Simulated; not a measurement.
Input (CCSD(T)/aug-cc-pVDZ):

Input:
```yaml
crystal:
  periodic: [false, false, false]
  atoms:
    - {symbol: B, position_ang: [-1.25234979, -0.14763825, -0.37817777]}
    - {symbol: H, position_ang: [-1.98649362, -0.58966305, 0.49743172]}
    - {symbol: H, position_ang: [-1.47951437, 1.04092505, -0.60263653]}
    - {symbol: H, position_ang: [-1.38937100, -0.83116167, -1.38568259]}
    - {symbol: O, position_ang: [1.18648074, 0.40034332, 0.32488316]}
    - {symbol: C, position_ang: [0.27088034, -0.34744261, 0.13045182]}
basis:
  gaussian:
    orbitals: aug-cc-pVDZ
total_charge: -1
magnetization: {spin_polarized: true, initial_magnetization: 1}
correlation: {method: ccsd_t, electrons: outside_noble_gas}
output: {forces: true}
```

End of the output:

```
cycle  13  -12.46065190 eV  change   -2.8e-6 eV  update   1.2e-5
cycle  14  -12.46065259 eV  change   -6.9e-7 eV  update   5.6e-6
cycle  15  -12.46065304 eV  change   -4.6e-7 eV  update   3.2e-6
cycle  16  -12.46065328 eV  change   -2.4e-7 eV  update   1.3e-6
cycle  17  -12.46065356 eV  change   -2.8e-7 eV  update   7.5e-7
perturbative correction -0.47968132 eV, -0.0176279632 hartree
the calculation of the forces begins
Total energy: -3799.33240639 eV, -139.6228906550 hartree
Atom 0 at    -1.252350    -0.147638    -0.378178 Å, force    -0.352851    -0.013879    -0.110107 eV/Å
Atom 1 at    -1.986494    -0.589663     0.497432 Å, force    -0.186910    -0.118622     0.257802 eV/Å
Atom 2 at    -1.479514     1.040925    -0.602637 Å, force    -0.003259     0.346615    -0.045485 eV/Å
Atom 3 at    -1.389371    -0.831162    -1.385683 Å, force    -0.015527    -0.187935    -0.282680 eV/Å
Atom 4 at     1.186481     0.400343     0.324883 Å, force     1.121728     0.898150     0.240510 eV/Å
Atom 5 at     0.270880    -0.347443     0.130452 Å, force    -0.563181    -0.924329    -0.060041 eV/Å
Dipole moment:     0.511925     0.106689     0.148646 e Å
```
